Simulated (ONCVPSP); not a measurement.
**An odd input for ONCVPSP 4.0.1 (antimony (Sb))**

Command:

```bash
oncvpsp.x < Sb.dat > Sb.out
```

Input:

```
# ATOM AND REFERENCE CONFIGURATION
# atsym  z   nc   nv     iexc    psfile
  Sb 51.00    8    3        4      upf
#
#   n    l    f
    1    0    2.00
    2    0    2.00
    2    1    6.00
    3    0    2.00
    3    1    6.00
    3    2   10.00
    4    0    2.00
    4    1    6.00
    4    2   10.00
    5    0    2.00
    5    1    3.00
#
# PSEUDOPOTENTIAL AND OPTIMIZATION
# lmax
    3
#
#   l,   rc,      ep,       ncon, nbas, qcut
    0    1.85    0.00    5   10    3.20
    1    2.50    0.00    5    9    3.80
    2    1.40    0.00    4    9   10.70
    3    2.40    0.28    4    7    4.70
#
# LOCAL POTENTIAL
# lloc, lpopt,  rc(5),   dvloc0
    4    5    1.30    0.00
#
# VANDERBILT-KLEINMAN-BYLANDER PROJECTORs
# l, nproj, debl
    0    2    1.90
    1    2    2.20
    2    3    3.20
    3    2    3.70
#
# MODEL CORE CHARGE
# icmod, fcfact, rcfact
    3    0.00    0.00
#
# LOG DERIVATIVE ANALYSIS
# epsh1, epsh2, depsh
   -3.00    5.00    0.02
#
# OUTPUT GRID
# rlmax, drl
    6.00    0.01
#
# TEST CONFIGURATIONS
# ncnf
    4
# nvcnf
#   n    l    f
    3
    4    2   10.00
    5    0    2.00
    5    1    2.00
#
    3
    4    2   10.00
    5    0    2.00
    5    1    1.00
#
    3
    4    2   10.00
    5    0    2.00
    5    1    0.00
#
    3
    4    2   10.00
    5    0    2.00
    5    1    2.50
#
```

This is an input that runs to its end, with one change: model core set to icmod 3, fcfact 0.00, rcfact 0.00. The unchanged file is no sound one. Note: ghosts flagged at negative energy: s at -42.0 eV; GHOST(+) flagged for p at 61.5 eV. A true bound ghost makes a file unfit for plane-wave use.

**Question.** How does the run end?

**Answer.** The program refuses the input: "test_data: must have fcfact>0.0 for icmod= 1 or 3".

```
ONCVPSP  (Optimized Norm-Conservinng Vanderbilt PSeudopotential)
scalar-relativistic version 4.0.1

test_data: must have fcfact>0.0 for icmod= 1 or 3
test_data: must have rcfact>0.0 for icmod= 3
ERROR: test_data found   2 ERROR; stopping
```
